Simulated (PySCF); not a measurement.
H₃O₄Si, charge -1, singlet, geometry from GFN2-xTB (a state made from the parent by changing its charge).

Input for PySCF:
```python
from pyscf import gto, scf, mp

mol = gto.M(
    atom='''
O    -1.31458623    0.85705879    0.59934530
Si   -0.10770872    0.07022187    0.04910649
O    -0.46239347   -1.27023875   -0.90634213
O     0.95474061    0.92571550   -0.93823848
O     0.93878283   -0.58851749    1.19210076
H    -1.07793761   -1.02365804   -1.58764814
H     1.21195533    1.73324700   -0.50741603
H     0.44155444   -1.08483948    1.83264969
''',
    basis='def2-svpd',
    charge=-1,
    verbose=4,
)

mf = scf.RHF(mol)
mf.kernel()

pt = mp.MP2(mf, frozen=9)
pt.kernel()
print('E(MP2) = %.10f' % pt.e_tot)
mf.analyze()
```

**Question.** Estimate the nuclear repulsion energy that MP2/def2-SVPD (PySCF) returns for this input.

**Answer.** 256.3075 Eh

**Question.** Give the MP2 correlation energy at the level MP2/def2-SVPD.

**Answer.** -0.9015 Eh

**Question.** Give the total energy at the level MP2/def2-SVPD.

**Answer.** -590.9395 Eh

**Question.** Estimate the SCF-reference HOMO-LUMO gap that MP2/def2-SVPD returns for this input.

**Answer.** 11.43 eV

**Question.** Give the SCF-reference HOMO energy at the level MP2/def2-SVPD.

**Answer.** -5.76 eV

**Question.** Predict the number of basis functions from MP2/def2-SVPD.

**Answer.** 140
